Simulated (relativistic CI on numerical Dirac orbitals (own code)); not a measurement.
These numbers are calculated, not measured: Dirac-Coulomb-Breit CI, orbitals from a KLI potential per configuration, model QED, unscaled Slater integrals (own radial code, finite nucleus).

Configuration list (outside the closed core [Kr]): 4d¹⁰4f¹⁴5s², 4d¹⁰4f¹⁴5s5p, 4d¹⁰4f¹⁴5s5d, 4d¹⁰4f¹⁴5s5f, 4d¹⁰4f¹⁴5s5g, 4d¹⁰4f¹⁴5p5d, 4d¹⁰4f¹³5s²5p, 4d¹⁰4f¹⁴5s6s, 4d¹⁰4f¹³5s²5d, 4d¹⁰4f¹⁴5p5g, 4d¹⁰4f¹⁴5d5f, 4d¹⁰4f¹⁴5s6p, 4d¹⁰4f¹³5s²5f, 4d¹⁰4f¹⁴5s6d, 4d⁹4f¹⁴5s²5p, 4d¹⁰4f¹³5s²6s, 4d¹⁰4f¹⁴5p², 4d¹⁰4f¹³5p³, 4d¹⁰4f¹⁴5d², 4d¹⁰4f¹³5p5d², 4d¹⁰4f¹⁴5f², 4d¹⁰4f¹³5p5f², 4d¹⁰4f¹⁴5p5f, 4d¹⁰4f¹³5p²5f, 4d¹⁰4f¹⁴5g², 4d¹⁰4f¹³5p5g², 4d¹⁰4f¹⁴5d5g, 4d¹⁰4f¹³5p5d5g. Double excitations out of closed p, d and f shells are left out; levels of such configurations are missing from the list, as are those of other unlisted configurations, and high levels can miss mixing partners. These lack a partner that the ground configuration has and come out too high: 4d¹⁰4f¹³5s²5d, 4d⁹4f¹⁴5s²5p, 4d¹⁰4f¹³5s²6s, 4d¹⁰4f¹³5s²5f.

At this charge energies of transitions that change n are usually good to better than 1 %, and those within a shell (Δn = 0) to a few per cent.

Outline of the computed level scheme of Hs XLVII. Lowest level of each configuration: 4d¹⁰4f¹⁴5s² ¹S0 at 0.000 eV; 4d¹⁰4f¹⁴5s5p ³P°0 at 93.239 eV; 4d¹⁰4f¹⁴5p² ³P0 at 209.423 eV; 4d¹⁰4f¹³5s²5p ³D3 at 438.237 eV; 4d¹⁰4f¹⁴5s5d ³D1 at 472.380 eV; 4d¹⁰4f¹⁴5p5d ³F°2 at 572.048 eV; 4d¹⁰4f¹⁴5s5f ³F°2 at 704.496 eV; 4d¹⁰4f¹⁴5p5f ³G3 at 804.522 eV; 4d¹⁰4f¹³5s²5d ³P°2 at 816.317 eV.

Some strong electric-dipole decays among the lowest 45 levels: 4d¹⁰4f¹⁴5p5d ³D°1 → 4d¹⁰4f¹⁴5p² ³P0 (5.1e+12 s⁻¹); 4d¹⁰4f¹⁴5p² ¹S0 → 4d¹⁰4f¹⁴5s5p ¹P°1 (4.5e+12 s⁻¹); 4d¹⁰4f¹⁴5s5d ³D2 → 4d¹⁰4f¹⁴5s5p ³P°1 (4.4e+12 s⁻¹); 4d¹⁰4f¹³5s²5d ³H°5 → 4d¹⁰4f¹³5s²5p ³G4 (4.1e+12 s⁻¹); 4d¹⁰4f¹³5s²5d ³P°2 → 4d¹⁰4f¹³5s²5p ³D3 (3.4e+12 s⁻¹); 4d¹⁰4f¹⁴5s5p ¹P°1 → 4d¹⁰4f¹⁴5s² ¹S0 (3.4e+12 s⁻¹); 4d¹⁰4f¹⁴5p5d ³F°3 → 4d¹⁰4f¹⁴5s5d ³D2 (3.2e+12 s⁻¹); 4d¹⁰4f¹⁴5p5d ³F°3 → 4d¹⁰4f¹⁴5p² ¹D2 (3.1e+12 s⁻¹).

LS names give the leading component of a level, which can be under half, so a name can repeat, a term be missing and a line seem to break the LS rules.

Time and hardware: the run behind this took 4.5 s on one thread of AMD EPYC 9R45 (Zen 5). The host was shared, so the time is rough.
